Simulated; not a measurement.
Species: the neodymium ion Nd4+. Configuration: [Kr] 4d10 4f2 5s2 5p4 5d2 (not the ground configuration). All-electron calculation, scalar-relativistic Kohn-Sham, SCAN, spin-polarised, spherical densities, finite nucleus; open shells are filled with parallel spins first (spin-orbit coupling, left out, can overturn this in heavy ions); meta-GGA in the generalised Kohn-Sham scheme; Fermi nuclear charge, rms radius 4.9123 fm. Program: a radial shooting solver on a logarithmic mesh with Libxc functionals.

Normalised radial functions P(r) = r R(r), r in bohr:

r,4f up
0.001277,0.0000
0.001703,0.0000
0.002272,0.0000
0.003006,0.0000
0.004009,0.0000
0.005305,0.0000
0.007075,0.0000
0.009362,0.0000
0.01249,0.0000
0.01665,0.0001
0.02204,0.0004
0.02939,0.0011
0.03889,0.0028
0.05186,0.0075
0.06917,0.0188
0.09153,0.0436
0.1221,0.0965
0.1615,0.1922
0.2154,0.3527
0.2873,0.5747
0.3802,0.8163
0.5071,1.0109
0.6709,1.0612
0.8948,0.9462
1.184,0.7197
1.579,0.4511
2.106,0.2245
2.787,0.0830
3.717,0.0191
4.918,0.0026
6.559,0.0001

4f up: eigenvalue -55.194 eV, 0 radial nodes, <r> = 0.891 bohr, 90 % of the charge inside 1.47 bohr.

Empty levels of this run are not shown, since the potential may be unsettled where no density lies.

The calculation behind this took 0.29 s of wall time on one thread of Arm Neoverse V2. The host was shared, so the time is rough.
